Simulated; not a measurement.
`C#[C][GeH2][GaH2]` + H–F → `C#[C][GeH2][F]` + `[GaH3]` at 600 K and 1 bar (cleavage of the Ge–Ga bond).

Isolated molecules relaxed with PBE0-D4/def2-TZVP; ΔE leaves out vibrations. CCSD(T)/CBS is the MP2 limit (def2-TZVPP, def2-QZVPP) plus CCSD(T) − MP2 in def2-TZVPP, frozen cores. This one scheme is used for every species. For Ga, Ge outer-core shells are correlated without core-valence functions, which leaves a few kJ/mol of doubt a bond. Scalar relativity is left out up to krypton.

| species | CCSD(T)/CBS energy (Eh) | H − E (kJ/mol) | S (J/(mol·K)) |
| --- | --- | --- | --- |
| `C#[C][GeH2][GaH2]` | -4079.08460 | 188.4 | 464.4 |
| H–F | -100.39570 | 42.3 | 194.0 |
| `C#[C][GeH2][F]` | -2253.77838 | 144.8 | 382.7 |
| `[GaH3]` | -1925.70545 | 74.9 | 253.2 |

H − E and S are ideal-gas, rigid-rotor, harmonic terms from PBE0-D4/def2-TZVP. 1 Eh = 2625.50 kJ/mol, R = 8.31446 J/(mol·K).

Question: By hand: ΔE, ΔH, ΔS and ΔG.

Answer: ΔE = (-2253.77838) + (-1925.70545) − (-4079.08460) − (-100.39570) = -0.00353 Eh = -9.3 kJ/mol. Δ(H − E) = 144.8 + 74.9 − 188.4 − 42.3 = -11.0, so ΔH = -20.3 kJ/mol. ΔS = 382.7 + 253.2 − 464.4 − 194.0 = -22.5 J/(mol·K). ΔG = -20.3 − 600 × (-22.5)/1000 = -6.8 kJ/mol.

Question: By hand: the equilibrium constant, and the temperature at which ΔG would vanish if ΔH and ΔS stayed fixed.

Answer: log₁₀ K = −ΔG/(RT ln 10) = 0.6. ΔG = 0 at ΔH/ΔS = 902 K.

TΔS isn't small against ΔH here. A doubt of 5 kJ/mol in ΔE shifts log₁₀ K by 0.4 here. Modes under 60 cm⁻¹, often nearly free rotors, make the harmonic entropy too high. These are equilibria of isolated gas molecules and say nothing of rates. Largest T1 diagnostic: 0.013 (customary marks: 0.02 for closed shells, 0.045 for open ones).

Wall-clock times of runs on species here (2 to 9 atoms): PBE0-D4/def2-TZVPP single point (4 runs), 0.15 to 2.7 s each on 2 to 4 threads; CCSD(T)/def2-QZVPP single point (2 runs), 0.75 to 29 s each on 2 threads; MP2/def2-QZVPP single point (2 runs), 15 to 18 s each on 2 to 4 threads; PBE0-D4/def2-TZVP vibrational analysis (4 runs), 1.2 s to 2 min each on 2 to 4 threads. The processor was Arm Neoverse V2 (where recorded). Some hosts were shared, and the program was a development build.
